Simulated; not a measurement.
Values are calculated unless marked as measured or tabulated.
Kinetic energies: the exact non-interacting value of the Kohn-Sham orbitals and orbital-free approximations, as 100 (|E| - |E exact|)/|E exact|, negative where the magnitude is too small. Species: Cn [Rn] 5f14 6d10 7s2; In+ [Kr] 4d10 5s2; Po4+ [Hg]; K+ [Ar]; Pd [Kr] 4d10. Level of theory: non-relativistic Kohn-Sham, PBE, spin-polarised, spherical densities, point nucleus (a radial shooting solver on a logarithmic mesh with Libxc functionals). Every spin shell is full or empty, so the densities are truly spherical. Functionals are evaluated on that one density, not self-consistently.

| functional | Cn | In+ | Po4+ | K+ | Pd |
|---|---|---|---|---|---|
| exact (hartree) | 40936.4 | 5739.59 | 20672.5 | 598.913 | 4937.64 |
| Thomas-Fermi | -4.13 | -5.32 | -4.53 | -6.98 | -5.43 |
| von Weizsacker | -68.40 | -58.17 | -65.17 | -42.46 | -57.29 |
| TF + vW/9 | -0.62 | -0.67 | -0.66 | -0.59 | -0.68 |
| TF + vW/5 | +2.19 | +3.05 | +2.43 | +4.52 | +3.12 |
| LC94 | +0.04 | +0.08 | +0.03 | +0.13 | +0.07 |
| APBEK | +0.05 | +0.13 | +0.06 | +0.25 | +0.13 |
| revAPBEK | +0.17 | +0.31 | +0.19 | +0.57 | +0.32 |
| Perdew 92 | -0.61 | -0.66 | -0.66 | -0.58 | -0.67 |
| Thakkar | -0.86 | -0.55 | -0.78 | -0.14 | -0.54 |
| Pearson | -0.74 | -0.91 | -0.81 | -1.40 | -0.94 |
| LKT | +14.03 | +19.34 | +15.64 | +28.54 | +19.81 |
| PG1 | +10.90 | +15.20 | +12.19 | +22.97 | +15.58 |
| DePristo-Kress | -0.20 | -0.08 | -0.19 | +0.07 | -0.08 |
| Ernzerhof | -0.45 | -0.39 | -0.46 | -0.04 | -0.39 |

Time and hardware: 5 timed runs behind this took 0.09 to 0.26 s of wall time each (median 0.16 s), on one thread (processor not recorded).
